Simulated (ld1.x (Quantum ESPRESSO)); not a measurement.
Logarithmic derivatives: U, PAW

U (Z = 92), PAW, made with ld1.x (Quantum ESPRESSO) 7.5 (PBEsol, scalar-relativistic). Core [Xe] 4f14 5d10, reference 5f3 6s2 6p6 6d1 7s2 7p0. Waves: 6s (bound): rcut 2.15, rcutus 2.30 bohr; 7s (bound): rcut 2.15, rcutus 2.30 bohr; 6p (bound): rcut 2.75, rcutus 3.55 bohr; 7p (bound, empty): rcut 2.75, rcutus 3.55 bohr; 6d (bound): rcut 2.25, rcutus 2.95 bohr; 6d channel at 0.3 Ry: rcut 2.25, rcutus 2.95 bohr; 5f (bound): rcut 1.10, rcutus 1.30 bohr; 5f channel at 1.15 Ry: rcut 1.10, rcutus 1.30 bohr. Local part: all-electron potential smoothed inside 2.25 bohr (lloc = -2). Core correction: Bessel-smoothed model core inside 0.90 bohr. Augmentation charge: BESSEL, radius 1.20 bohr.

The phase is arctan(r·u′/u) with u = r·R(r), unwrapped; energies in Ry, scanned from -6 to 5 Ry. A pole is an energy at which the radial function vanishes at the test radius. The pseudo phase is shifted by a multiple of π to meet the all-electron one at the reference energy, and phase errors are pseudo minus all-electron; the curves can meet again beyond the range given. Levels narrower than the energy grid can be missing from the lists of poles.

```json
{"channel": "s", "radius (bohr)": "3.85", "reference energy (Ry)": "-0.31", "poles, all-electron": "-3.51, 0.70", "poles, pseudo": "-3.51, 0.68, 3.59", "unbroken range about the reference energy with phases within 0.05 rad": "below 1.7", "phase error 1 Ry above the reference energy (rad)": "-0.004"}
{"channel": "p", "radius (bohr)": "3.85", "reference energy (Ry)": "-0.08", "poles, all-electron": "-1.67, 1.77", "poles, pseudo": "-2.27, -1.67, 1.79", "unbroken range about the reference energy with phases within 0.05 rad": "-1.7 to 2.9", "phase error 1 Ry above the reference energy (rad)": "-0.007"}
{"channel": "d", "radius (bohr)": "3.85", "reference energy (Ry)": "-0.17", "poles, all-electron": "0.21, 3.52", "poles, pseudo": "0.21, 3.41", "unbroken range about the reference energy with phases within 0.05 rad": "below 4.5", "phase error 1 Ry above the reference energy (rad)": "-0.000"}
{"channel": "f", "radius (bohr)": "3.85", "reference energy (Ry)": "-0.25", "poles, all-electron": "-0.21, 2.26", "poles, pseudo": "-0.21, 2.26", "unbroken range about the reference energy with phases within 0.05 rad": "the whole range", "phase error 1 Ry above the reference energy (rad)": "+0.000"}
```

The ghost test of this file was not conclusive. Its overlap operator is not positive definite in a basis up to 400 Ry (lowest eigenvalue p -0.22), so the file is unfit for use: the generalised eigenproblem breaks down once the basis is large enough, and its test numbers describe a broken file.

Phases in the f channel:

```tsv
E (Ry)	all-electron	pseudo
-6.00	1.467	1.467
-5.74	1.465	1.465
-5.48	1.463	1.463
-5.22	1.460	1.460
-4.96	1.458	1.458
-4.70	1.455	1.455
-4.44	1.452	1.452
-4.18	1.448	1.448
-3.92	1.444	1.444
-3.66	1.440	1.440
-3.40	1.436	1.436
-3.14	1.431	1.431
-2.88	1.425	1.425
-2.62	1.419	1.419
-2.36	1.412	1.412
-2.10	1.404	1.404
-1.84	1.394	1.394
-1.58	1.382	1.382
-1.32	1.367	1.367
-1.06	1.348	1.348
-0.80	1.321	1.321
-0.54	1.269	1.269
-0.28	0.418	0.418
-0.02	-1.833	-1.833
0.24	-1.942	-1.942
0.50	-2.101	-2.101
0.76	-2.481	-2.481
1.02	-3.484	-3.483
1.28	-4.224	-4.224
1.54	-4.481	-4.481
1.80	-4.599	-4.599
2.06	-4.671	-4.671
2.32	-4.724	-4.724
2.58	-4.770	-4.770
2.84	-4.818	-4.818
3.10	-4.877	-4.876
3.36	-4.967	-4.966
3.62	-5.154	-5.149
3.88	-5.783	-5.752
4.14	-7.083	-7.055
4.40	-7.506	-7.496
4.66	-7.648	-7.643
4.92	-7.720	-7.716
```

The calculation behind this took 2.4 s of wall time on one thread (processor not recorded).
